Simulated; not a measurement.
`O=C(S)[NH][GeH3]` + HCl → `[Cl][GeH3]` + `NC(=O)S` at 600 K and 1 bar (ligand exchange at a Ge–N bond).

Computed with an electronic-structure code on PBE0-D4/def2-TZVP structures; ΔE is electronic, products minus reactants. CCSD(T)/CBS is the MP2 limit (def2-TZVPP, def2-QZVPP) plus CCSD(T) − MP2 in def2-TZVPP, frozen cores. This one scheme is used for every species. For Ge outer-core shells are correlated without core-valence functions, which leaves a few kJ/mol of doubt a bond. Scalar relativity is left out up to krypton. Each species was taken in one conformer, which may not be the lowest.

```csv
species,CCSD(T)/CBS energy (Eh),H − E (kJ/mol),S (J/(mol·K))
`O=C(S)[NH][GeH3]`,-2644.83638,219.4,454.2
HCl,-460.38127,35.4,207.2
`[Cl][GeH3]`,-2537.71925,96.6,309.8
`NC(=O)S`,-567.51398,163.2,359.9
```

H − E and S are ideal-gas, rigid-rotor, harmonic terms from PBE0-D4/def2-TZVP, for one conformer and one mirror image of each species. 1 Eh = 2625.50 kJ/mol, R = 8.31446 J/(mol·K).

Question: By hand: ΔE, ΔH, ΔS and ΔG.

Answer: ΔE = (-2537.71925) + (-567.51398) − (-2644.83638) − (-460.38127) = -0.01558 Eh = -40.9 kJ/mol. Δ(H − E) = 96.6 + 163.2 − 219.4 − 35.4 = 5.0, so ΔH = -35.9 kJ/mol. ΔS = 309.8 + 359.9 − 454.2 − 207.2 = 8.3 J/(mol·K). ΔG = -35.9 − 600 × (8.3)/1000 = -40.9 kJ/mol.

Question: By hand: the equilibrium constant, and the temperature at which ΔG would vanish if ΔH and ΔS stayed fixed.

Answer: log₁₀ K = −ΔG/(RT ln 10) = 3.6. ΔH and −TΔS have one sign here, so there is no such temperature.

The number of gas molecules stays the same, so ΔS is small and ΔH decides. A doubt of 5 kJ/mol in ΔE shifts log₁₀ K by 0.4 here. Other conformers and mirror images would add mixing entropy, several J/(mol·K) or more a flexible species. These are equilibria of isolated gas molecules and say nothing of rates. Largest T1 diagnostic: 0.015 (customary marks: 0.02 for closed shells, 0.045 for open ones).

ΔS is within the doubt of such terms, so its sign, and with it that verdict, could turn.

Wall-clock times of runs on species here (2 to 10 atoms): CCSD(T)/def2-QZVPP single point, 0.95 s on 2 threads; PBE0-D4/def2-TZVPP single point (4 runs), 0.2 to 4.1 s each on 2 to 4 threads; MP2/def2-QZVPP single point (3 runs), 6 to 29 s each on 2 to 4 threads; PBE0-D4/def2-TZVP relaxation (4 runs), 0.65 to 35 s each on 2 to 4 threads; CCSD(T)/def2-TZVPP single point (4 runs), 0.25 s to 4.7 min each on 2 to 4 threads; PBE0-D4/def2-TZVP vibrational analysis (4 runs), 1.5 s to 3.6 min each on 2 to 4 threads. They ran on Arm Neoverse V1 or Arm Neoverse V2 (where recorded). Some hosts were shared, and the program was a development build.
